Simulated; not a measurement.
A made-up structure of CH3OSSi (charge -1), singlet:

O1  (-1.047, 1.059, -0.973)
Si2  (-0.095, 0.968, 0.420)
C3  (0.745, -0.638, 0.336)
S4  (0.944, -1.504, -1.089)
H5  (-0.819, 0.279, -1.509)
H6  (-1.435, 1.947, -1.022)
H7  (1.307, -0.980, 1.212)
(Å)

It is relaxed with PBE-D4/def2-SVPD and then PBE0-D4/def2-TZVPD. Atoms count as bonded within 1.22 times the sum of their covalent radii (H–H: 0.88 Å). The end point is not checked to be a true minimum.

Does its bonding change? (Judge from chemistry; the calculation decides.)

By the calculation: Yes. Formed: S4–H5; broken: O1–H5.

Where it ends: The first stage lowers the energy by 2.52 eV in 19 steps. It ends as CH₃OSSi ([OH][Si][CH][SH]), total charge -1:
```xyz
7
angstrom
O -1.0511 1.3316 -0.8385
Si -0.1591 1.0846 0.6298
C 0.6656 -0.4304 0.3009
S 0.6101 -1.4516 -1.1488
H -0.2410 -0.6838 -1.8522
H -1.5473 2.1469 -0.7673
H 1.3231 -0.8659 1.0513
```

Labels in which every atom is bracketed show which atoms are joined, not bond orders.

For scale, one of the runs: PBE0-D4/def2-TZVPD relaxation, 193 basis functions, launched by `dft run in.yaml --threads 2 --pin off --events-out ev --progress --plain --max-ram 4352MiB`. The run took about 64 s on 2 CPU threads of an Intel Xeon Platinum 8259CL (shared host).
